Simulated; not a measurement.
```xyz
10

C    -0.982    0.480    1.277
C     0.004   -0.411    1.173
Si    1.036   -0.571   -0.359
N     0.448    0.424   -1.627
F     0.933   -2.073   -0.929
H    -1.282    1.092    0.431
H    -1.535    0.625    2.201
H     0.274   -1.002    2.046
H     0.414    0.033   -2.557
H     0.690    1.402   -1.656
```

Total charge 0; spin multiplicity 2.

(1) List the r2SCAN/def2-TZVPP orbital energies in eV. (Best estimate.)

Answers

(1) The calculation gave: α occupied: -1791.86, -665.81, -385.17, -273.38, -273.03, -142.12, -97.06, -97.03, -96.94, -30.90, -22.60, -20.04, -15.16, -13.50, -12.92, -11.92, -11.29, -10.81, -10.57, -10.02, -8.43, -7.61, -7.22, -4.59. α empty: -1.38, 0.35, 1.36, 2.06, 2.23, 2.61, 3.03, 3.48. β occupied: -1791.77, -665.76, -385.09, -273.33, -272.99, -142.06, -96.97, -96.88, -96.85, -30.81, -22.43, -19.93, -15.01, -13.33, -12.86, -11.83, -11.19, -10.72, -10.37, -9.97, -8.18, -7.32, -6.97. β empty: -2.32, -0.89, 0.78, 1.74, 2.23, 2.65, 2.77, 3.24. ⟨S²⟩ = 0.755.
